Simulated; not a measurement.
Values are calculated unless marked as measured or tabulated.
Species: neutral actinium. Configuration: [Rn] 6d1 7s2 (the NIST ground configuration).

Code: a radial shooting solver on a logarithmic mesh with Libxc functionals. Model: Dirac Kohn-Sham, PBE, spin-unpolarised, spherical densities, point nucleus; open shells are shared between the two j in proportion to 2j + 1.

Energy parts (Ry):
part                        energy
total                  -51572.1650
kinetic                 62206.9337
electron-nucleus      -132253.4402
Hartree                 19375.4528
exchange-correlation     -901.1113

Orbitals (lengths in bohr, moments of r in powers of bohr; <r^-3> diverges for s and p1/2):
| orbital | occ. | eigenvalue (Ry) | <r^-3> | <r^4> | <1/r> | small-component weight |
|---|---|---|---|---|---|---|
| 1s1/2 | 2 | -7856.348 | - | 2.327e-07 | 116.1 | 1.18e-01 |
| 2s1/2 | 2 | -1448.722 | - | 0.00003214 | 29.12 | 2.77e-02 |
| 2p1/2 | 2 | -1395.098 | - | 0.00001858 | 29.01 | 2.78e-02 |
| 2p3/2 | 4 | -1156.122 | 31330 | 0.00003335 | 21.93 | 2.38e-02 |
| 3s1/2 | 2 | -361.1669 | - | 0.001147 | 10.62 | 9.44e-03 |
| 3p1/2 | 2 | -336.8968 | - | 0.0009798 | 10.52 | 9.39e-03 |
| 3p3/2 | 4 | -282.3258 | 7660 | 0.001502 | 8.649 | 8.21e-03 |
| 3d3/2 | 4 | -243.5677 | 1358 | 0.0009603 | 8.552 | 8.11e-03 |
| 3d5/2 | 6 | -232.3163 | 1065 | 0.001087 | 8.163 | 7.81e-03 |
| 4s1/2 | 2 | -89.71609 | - | 0.02378 | 4.541 | 3.37e-03 |
| 4p1/2 | 2 | -78.91066 | - | 0.02448 | 4.427 | 3.27e-03 |
| 4p3/2 | 4 | -64.93234 | 1980 | 0.03630 | 3.785 | 2.82e-03 |
| 4d3/2 | 4 | -47.62670 | 326.2 | 0.03909 | 3.600 | 2.61e-03 |
| 4d5/2 | 6 | -45.03692 | 249.2 | 0.04369 | 3.464 | 2.50e-03 |
| 4f5/2 | 6 | -22.36198 | 59.81 | 0.05059 | 3.180 | 2.16e-03 |
| 4f7/2 | 8 | -21.70975 | 56.20 | 0.05347 | 3.129 | 2.11e-03 |
| 5s1/2 | 2 | -19.22273 | - | 0.4596 | 1.982 | 1.04e-03 |
| 5p1/2 | 2 | -15.16254 | - | 0.5672 | 1.868 | 9.44e-04 |
| 5p3/2 | 4 | -12.02873 | 441.7 | 0.8523 | 1.633 | 7.96e-04 |
| 5d3/2 | 4 | -6.12583 | 58.15 | 1.579 | 1.402 | 6.10e-04 |
| 5d5/2 | 6 | -5.67241 | 43.81 | 1.790 | 1.353 | 5.78e-04 |
| 6s1/2 | 2 | -2.96542 | - | 11.88 | 0.8250 | 2.42e-04 |
| 6p1/2 | 2 | -1.84279 | - | 20.28 | 0.7233 | 1.89e-04 |
| 6p3/2 | 4 | -1.35024 | 66.97 | 33.96 | 0.6279 | 1.48e-04 |
| 6d3/2 | 0.4 | -0.18213 | 3.706 | 387.4 | 0.3764 | 5.25e-05 |
| 6d5/2 | 0.6 | -0.15443 | 2.600 | 499.4 | 0.3547 | 4.65e-05 |
| 7s1/2 | 2 | -0.29017 | - | 695.8 | 0.2888 | 3.18e-05 |

The highest occupied level is 6d5/2 at -2.101 eV. For comparison, the ionisation energy in NIST's Atomic Spectra Database is 5.380 eV (measured). In exact Kohn-Sham theory the highest level is minus the ionisation energy, but local and semilocal functionals leave it too shallow, through self-interaction and a potential that decays too fast; potentials with the right tail come closer. Summed over all electrons, <r^2> = 111.6 bohr^2, which gives a Langevin (diamagnetic) susceptibility term of -88.4 x 10^-6 cm^3/mol.

Beside tabulated values, note that spin-unpolarised runs miss the spin-polarisation part of the exchange energy of open shells.

Run time: the run behind this took 0.2 s of wall time on one thread (processor not recorded).
